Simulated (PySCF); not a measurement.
What happened in this job?

A core-ionisation job on C3H8N2Si, SMILES `[H]/N=C\[SiH2]/C=N/C`. The calculation used delta-SCF UKS HF, pcX-2 on the ionised atom, pcseg-1 elsewhere, spin-free X2C in PySCF 2.14.0.

Driver input (Å, PBE0-D3(BJ)/def2-SVP geometry):

```
{"job": {"kind": "xps", "xc": "HF"}, "charge": 0, "multiplicity": 1}
C     -2.7415     0.2208     0.1340
N     -1.4302    -0.1002    -0.3525
C     -0.5470     0.8112    -0.4051
Si     1.1990     0.3730    -0.9781
C      2.2913     0.1031     0.5572
N      3.3381     0.7532     0.8760
H     -3.4855    -0.0288    -0.6401
H     -2.9729    -0.4216     0.9992
H     -2.8658     1.2823     0.4280
H     -0.7796     1.8504    -0.0720
H      1.8075     1.5093    -1.7412
H      1.1491    -0.8618    -1.8114
H      1.9774    -0.6952     1.2591
H      3.5497     1.4701     0.1696
```

Output:

```
ground state, core basis on atom 0 (C), 159 functions
  cycle   1  E = -516.52444190  |g| = 5.13e-01
  cycle   2  E = -516.60517695  |g| = 2.71e-01
  cycle   3  E = -516.62204844  |g| = 8.39e-02
  cycle   4  E = -516.62488924  |g| = 2.73e-02
  cycle   5  E = -516.62517267  |g| = 8.43e-03
  cycle   6  E = -516.62522489  |g| = 4.05e-03
  cycle   7  E = -516.62523400  |g| = 1.56e-03
  cycle   8  E = -516.62523524  |g| = 4.85e-04
  E(ground) = -516.62523524 Eh
hole in C 1s of atom 0
  cycle   1  E = -505.36025922  |g| = 1.49e+00
  cycle   2  E = -505.71254967  |g| = 7.68e-01
  cycle   3  E = -505.90449795  |g| = 1.15e-01
  cycle   4  E = -505.91044484  |g| = 3.20e-02
  cycle   5  E = -505.91120555  |g| = 1.79e-02
  cycle   6  E = -505.91176027  |g| = 1.11e-02
  cycle   7  E = -505.91203299  |g| = 5.09e-03
  cycle   8  E = -505.91209705  |g| = 2.30e-03
  cycle   9  E = -505.91211248  |g| = 1.50e-03
  cycle  10  E = -505.91211954  |g| = 1.32e-03
  cycle  11  E = -505.91212642  |g| = 1.20e-03
  cycle  12  E = -505.91213546  |g| = 1.12e-03
  cycle  13  E = -505.91216341  |g| = 8.34e-04
  cycle  14  E = -505.91218568  |g| = 4.82e-04
  cycle  15  E = -505.91219069  |g| = 2.40e-04
  E(ion) = -505.91219069 Eh   <S^2> = 0.8026   hole on atom = 1.000   binding energy = 291.517 eV
ground state, core basis on atom 1 (N), 159 functions
  cycle   1  E = -516.63856900  |g| = 3.11e-02
  cycle   2  E = -516.63866011  |g| = 6.08e-03
  cycle   3  E = -516.63866696  |g| = 3.63e-03
  cycle   4  E = -516.63866958  |g| = 4.96e-04
  E(ground) = -516.63866958 Eh
hole in N 1s of atom 1
  cycle   1  E = -501.04797328  |g| = 1.84e+00
  cycle   2  E = -501.38515636  |g| = 1.17e+00
  cycle   3  E = -501.76241181  |g| = 1.43e-01
  cycle   4  E = -501.77179910  |g| = 4.13e-02
  cycle   5  E = -501.77321585  |g| = 2.22e-02
  cycle   6  E = -501.77432679  |g| = 1.27e-02
  cycle   7  E = -501.77485401  |g| = 8.68e-03
  cycle   8  E = -501.77512543  |g| = 5.90e-03
  cycle   9  E = -501.77530843  |g| = 2.87e-03
  cycle  10  E = -501.77534835  |g| = 1.16e-03
  cycle  11  E = -501.77535236  |g| = 3.56e-04
  E(ion) = -501.77535236 Eh   <S^2> = 0.8472   hole on atom = 1.000   binding energy = 404.451 eV
ground state, core basis on atom 2 (C), 159 functions
  cycle   1  E = -516.62883562  |g| = 3.23e-02
  cycle   2  E = -516.62895407  |g| = 1.42e-02
  cycle   3  E = -516.62899195  |g| = 5.27e-03
  cycle   4  E = -516.62899825  |g| = 3.80e-04
  E(ground) = -516.62899825 Eh
hole in C 1s of atom 2
  cycle   1  E = -505.35042224  |g| = 1.49e+00
  cycle   2  E = -505.62924189  |g| = 9.27e-01
  cycle   3  E = -505.91048294  |g| = 1.68e-01
  cycle   4  E = -505.92291720  |g| = 5.76e-02
  cycle   5  E = -505.92498082  |g| = 2.52e-02
  cycle   6  E = -505.92663737  |g| = 2.02e-02
  cycle   7  E = -505.92826301  |g| = 1.80e-02
  cycle   8  E = -505.92998840  |g| = 1.63e-02
  cycle   9  E = -505.93271371  |g| = 1.12e-02
  cycle  10  E = -505.93364341  |g| = 4.69e-03
  cycle  11  E = -505.93359084  |g| = 3.76e-03
  cycle  12  E = -505.93366860  |g| = 2.11e-03
  cycle  13  E = -505.93368353  |g| = 6.51e-04
  cycle  14  E = -505.93368494  |g| = 5.73e-04
  cycle  15  E = -505.93368622  |g| = 4.38e-04
  E(ion) = -505.93368622 Eh   <S^2> = 1.0987   hole on atom = 1.000   binding energy = 291.034 eV
ground state, core basis on atom 3 (Si), 170 functions
  cycle   1  E = -516.69369006  |g| = 7.32e-02
  cycle   2  E = -516.69390802  |g| = 8.13e-03
  cycle   3  E = -516.69392193  |g| = 3.15e-03
  cycle   4  E = -516.69392465  |g| = 9.14e-04
  cycle   5  E = -516.69392501  |g| = 3.31e-04
  E(ground) = -516.69392501 Eh
hole in Si 1s of atom 3
  cycle   1  E = -447.74054276  |g| = 4.32e+00
  cycle   2  E = -448.67921204  |g| = 1.02e+00
  cycle   3  E = -448.78863908  |g| = 1.33e-01
  cycle   4  E = -448.79402481  |g| = 6.64e-02
  cycle   5  E = -448.79597243  |g| = 8.88e-03
  cycle   6  E = -448.79605459  |g| = 4.18e-03
  cycle   7  E = -448.79608237  |g| = 2.08e-03
  cycle   8  E = -448.79609386  |g| = 1.27e-03
  cycle   9  E = -448.79609906  |g| = 9.31e-04
  cycle  10  E = -448.79610203  |g| = 8.29e-04
  cycle  11  E = -448.79610472  |g| = 8.18e-04
  cycle  12  E = -448.79610537  |g| = 8.21e-04
  cycle  13  E = -448.79609103  |g| = 7.30e-04
  cycle  14  E = -448.79606509  |g| = 5.21e-04
  cycle  15  E = -448.79605264  |g| = 2.78e-04
  E(ion) = -448.79605264 Eh   <S^2> = 0.7594   hole on atom = 1.000   binding energy = 1847.595 eV
hole in Si 2p of atom 3
  cycle   1  E = -512.45136908  |g| = 1.21e+00
  cycle   2  E = -512.73450516  |g| = 4.21e-01
  cycle   3  E = -512.77256512  |g| = 7.43e-02
  cycle   4  E = -512.77483122  |g| = 3.45e-02
  cycle   5  E = -512.77547930  |g| = 8.05e-03
  cycle   6  E = -512.77559470  |g| = 4.59e-03
  cycle   7  E = -512.77564047  |g| = 2.12e-03
  cycle   8  E = -512.77565275  |g| = 1.13e-03
  cycle   9  E = -512.77565651  |g| = 8.10e-04
  cycle  10  E = -512.77565837  |g| = 7.11e-04
  cycle  11  E = -512.77566008  |g| = 7.08e-04
  cycle  12  E = -512.77565953  |g| = 7.05e-04
  cycle  13  E = -512.77564862  |g| = 6.24e-04
  cycle  14  E = -512.77563134  |g| = 4.58e-04
  E(ion) = -512.77563134 Eh   <S^2> = 0.7622   hole on atom = 1.002   binding energy = 106.622 eV
  2p3/2 = 106.418 eV   2p1/2 = 107.012 eV
ground state, core basis on atom 4 (C), 159 functions
  cycle   1  E = -516.62944783  |g| = 3.05e-02
  cycle   2  E = -516.62959208  |g| = 6.94e-03
  cycle   3  E = -516.62960336  |g| = 3.87e-03
  cycle   4  E = -516.62960735  |g| = 8.58e-04
  cycle   5  E = -516.62960770  |g| = 2.95e-04
  E(ground) = -516.62960770 Eh
hole in C 1s of atom 4
  cycle   1  E = -505.35356605  |g| = 1.49e+00
  cycle   2  E = -505.63443977  |g| = 9.16e-01
  cycle   3  E = -505.90391449  |g| = 1.79e-01
  cycle   4  E = -505.91765528  |g| = 5.66e-02
  cycle   5  E = -505.91981488  |g| = 2.64e-02
  cycle   6  E = -505.92185540  |g| = 2.32e-02
  cycle   7  E = -505.92373456  |g| = 2.25e-02
  cycle   8  E = -505.92529004  |g| = 2.21e-02
  cycle   9  E = -505.93053176  |g| = 1.69e-02
  cycle  10  E = -505.93270532  |g| = 9.66e-03
  cycle  11  E = -505.93199987  |g| = 1.15e-02
  cycle  12  E = -505.93294005  |g| = 2.27e-03
  cycle  13  E = -505.93295488  |g| = 6.87e-04
  cycle  14  E = -505.93295640  |g| = 5.49e-04
  cycle  15  E = -505.93295706  |g| = 5.45e-04
  cycle  16  E = -505.93295779  |g| = 5.29e-04
  cycle  17  E = -505.93295610  |g| = 5.25e-04
  cycle  18  E = -505.93294935  |g| = 5.44e-04
  cycle  19  E = -505.93293420  |g| = 4.15e-04
  E(ion) = -505.93293420 Eh   <S^2> = 1.1864   hole on atom = 1.000   binding energy = 291.071 eV
ground state, core basis on atom 5 (N), 159 functions
  cycle   1  E = -516.63716081  |g| = 3.05e-02
  cycle   2  E = -516.63725077  |g| = 9.53e-03
  cycle   3  E = -516.63726625  |g| = 4.99e-03
  cycle   4  E = -516.63727156  |g| = 4.42e-04
  E(ground) = -516.63727156 Eh
hole in N 1s of atom 5
  cycle   1  E = -501.05940230  |g| = 1.83e+00
  cycle   2  E = -501.43097311  |g| = 1.12e+00
  cycle   3  E = -501.76698678  |g| = 1.31e-01
  cycle   4  E = -501.77500433  |g| = 3.79e-02
  cycle   5  E = -501.77625395  |g| = 2.08e-02
  cycle   6  E = -501.77718808  |g| = 1.07e-02
  cycle   7  E = -501.77746724  |g| = 7.40e-03
  cycle   8  E = -501.77761044  |g| = 4.76e-03
  cycle   9  E = -501.77770240  |g| = 1.79e-03
  cycle  10  E = -501.77771679  |g| = 6.51e-04
  cycle  11  E = -501.77771786  |g| = 3.20e-04
  E(ion) = -501.77771786 Eh   <S^2> = 0.8160   hole on atom = 1.000   binding energy = 404.349 eV
```

The program numbers atoms from 0. The 2p3/2 and 2p1/2 values come from a spin–orbit splitting computed afterwards; their 2:1 mean is the average over the three 2p orbitals and can differ from the one hole solved.

Do all binding energies of this run deserve the same trust?

No. Every hole passed the driver's convergence checks (|g| < 5e-4, core orbital emptied to over 0.9), but ⟨S²⟩ is 1.186 for C1s on atom 4 and 1.099 for C1s on atom 2, against 0.75 for a pure doublet, so the unrestricted ion state holds higher spin components.

What would you do next?

Recompute such holes with a restricted open-shell or spin-projected scheme and compare; until then these binding energies are doubtful.

The run took 39 s of wall time on one thread of an Arm Neoverse V2 (shared host), and the process peaked at 0.66 GiB of memory.
